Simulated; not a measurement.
Species: the lanthanum ion La4+. Configuration: [Kr] 4d10 5s2 5p5.

All-electron calculation, Dirac Kohn-Sham, PBE, spin-unpolarised, spherical densities, finite nucleus; open shells are shared between the two j in proportion to 2j + 1; Fermi nuclear charge, rms radius 4.855 fm. Program: a radial shooting solver on a logarithmic mesh with Libxc functionals.

Energy parts (hartree):
part                       energy
total                  -8493.9465
kinetic                 9089.4056
electron-nucleus      -20591.1029
Hartree                 3210.4996
exchange-correlation    -202.7488

Orbitals (lengths in bohr, moments of r in powers of bohr; r(90%) holds 90 % of the orbital's charge):
| orbital | occ. | eigenvalue (hartree) | r(90%) | small-component weight |
|---|---|---|---|---|
| 1s1/2 | 2 | -1424.187 | 0.0452 | 4.44e-02 |
| 2s1/2 | 2 | -227.8163 | 0.166 | 9.62e-03 |
| 2p1/2 | 2 | -214.9430 | 0.148 | 9.65e-03 |
| 2p3/2 | 4 | -199.7609 | 0.156 | 9.09e-03 |
| 3s1/2 | 2 | -49.83140 | 0.419 | 2.93e-03 |
| 3p1/2 | 2 | -44.40259 | 0.413 | 2.87e-03 |
| 3p3/2 | 4 | -41.44315 | 0.430 | 2.71e-03 |
| 3d3/2 | 4 | -31.93278 | 0.404 | 2.59e-03 |
| 3d5/2 | 6 | -31.29961 | 0.409 | 2.55e-03 |
| 4s1/2 | 2 | -11.16989 | 0.939 | 8.96e-04 |
| 4p1/2 | 2 | -9.17101 | 0.980 | 8.32e-04 |
| 4p3/2 | 4 | -8.54044 | 1.02 | 7.83e-04 |
| 4d3/2 | 4 | -5.26149 | 1.14 | 6.43e-04 |
| 4d5/2 | 6 | -5.15172 | 1.16 | 6.30e-04 |
| 5s1/2 | 2 | -2.73714 | 2.16 | 2.13e-04 |
| 5p1/2 | 1.66667 | -2.16709 | 2.39 | 1.78e-04 |
| 5p3/2 | 3.33333 | -2.06262 | 2.48 | 1.67e-04 |

The highest occupied level is 5p3/2 at -56.127 eV. For comparison, the ionisation energy in NIST's Atomic Spectra Database is 62 eV (semi-empirical). In exact Kohn-Sham theory the highest level is minus the ionisation energy, but local and semilocal functionals leave it too shallow, through self-interaction and a potential that decays too fast; potentials with the right tail come closer. Summed over all electrons, <r^2> = 34.12 bohr^2, which gives a Langevin (diamagnetic) susceptibility term of -27 x 10^-6 cm^3/mol. The electron density at the nucleus is 3.517e+05 e/bohr^3.

Beside tabulated values, note that spin-unpolarised runs miss the spin-polarisation part of the exchange energy of open shells.

Cost: the calculation behind this needed 0.09 s on one thread (processor not recorded).
